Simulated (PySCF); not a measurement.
Members of one family of related compounds. Computed with TDDFT CAM-B3LYP/def2-SVPD, vertical, gas phase, core orbitals frozen in the response (PySCF 2.14.0, density-fitted response routines). Geometries: PBE0-D3(BJ)/def2-SVP; one conformer of each isolated species. Triplets are in the Tamm–Dancoff approximation. 'Strongest' means the level of largest summed f among the lowest 10 singlets; it needn't be the same kind of state in each.

Question: Rank by computed lowest singlet excitation energy, highest first.
A. `[SiH]1(O[SiH2]O[SiH2]O1)B`
B. `O1[SiH](O[SiH2]O[SiH2]1)C(=S)C`
C. `C(/[SiH]1O[SiH2]O[SiH2]O1)=N\C`
D. `[SiH2]1O[SiH2]O[SiH](C(Cl)(Cl)Cl)O1`
E. `N#C[SiH]1O[SiH2]O[SiH2]O1`

Answer: E (6.96 eV), D (6.30 eV), C (4.39 eV), A (3.85 eV), B (2.20 eV).

```json
{"SMILES": "N#C[SiH]1O[SiH2]O[SiH2]O1", "S1 (eV)": "6.96", "LUMO (eV)": "0.17", "f (S1)": "0.000", "HOMO (eV)": "-10.38", "strongest (eV)": "8.41", "S1 mainly": "H-3→L+1 (30%)"}
{"SMILES": "ClC(Cl)(Cl)[SiH]1O[SiH2]O[SiH2]O1", "S1 (eV)": "6.30", "LUMO (eV)": "0.09", "f (S1)": "0.006", "HOMO (eV)": "-9.81", "strongest (eV)": "7.37", "S1 mainly": "H→L (75%)"}
{"SMILES": "C/N=C/[SiH]1O[SiH2]O[SiH2]O1", "S1 (eV)": "4.39", "LUMO (eV)": "0.09", "f (S1)": "0.002", "HOMO (eV)": "-8.73", "strongest (eV)": "7.52", "S1 mainly": "H→L (94%)"}
{"SMILES": "B[SiH]1O[SiH2]O[SiH2]O1", "S1 (eV)": "3.85", "LUMO (eV)": "-1.53", "f (S1)": "0.002", "HOMO (eV)": "-9.27", "strongest (eV)": "7.36", "S1 mainly": "H→L (84%)"}
{"SMILES": "CC(=S)[SiH]1O[SiH2]O[SiH2]O1", "S1 (eV)": "2.20", "LUMO (eV)": "-1.60", "f (S1)": "0.000", "HOMO (eV)": "-7.99", "strongest (eV)": "5.50", "S1 mainly": "H→L (98%)"}
```

H and L stand for HOMO and LUMO.

Mean S1 by what the SMILES shows (count): single bonds only 5.08 eV (2); a double or triple bond but no aromatic ring 4.52 eV (3).

Cost: 5 timed runs behind this (TDDFT CAM-B3LYP/def2-SVPD; inputs of 13 to 18 atoms) took 3.1 to 11 min of wall time each (median 10 min), on one thread of various Arm Neoverse and Intel Xeon processors. The hosts were shared with other jobs, which can slow a run.
